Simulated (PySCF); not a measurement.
Computed with PBE-D3(BJ)/def2-TZVP // PBE0-D4/def2-SVP (PySCF 2.14.0). Gas-phase values, no solvent. One relaxed conformer stands for a flexible species; it need not be the lowest. 

Reference species: [In(F)3(N(CH3)3)] (neutral, multiplicity 1).

LUMO: -2.69 eV
HOMO–LUMO gap: 4.76 eV

Changed species: [In(F)3(O(CH3)2)] (adduct with O(CH3)2; the reference has adduct with N(CH3)3).

### Question
Give the shifts of the LUMO and HOMO–LUMO gap.

### Answer
the LUMO decreases by 0.37 eV, to -3.06 eV; the HOMO–LUMO gap falls by 0.03 eV, to 4.73 eV.
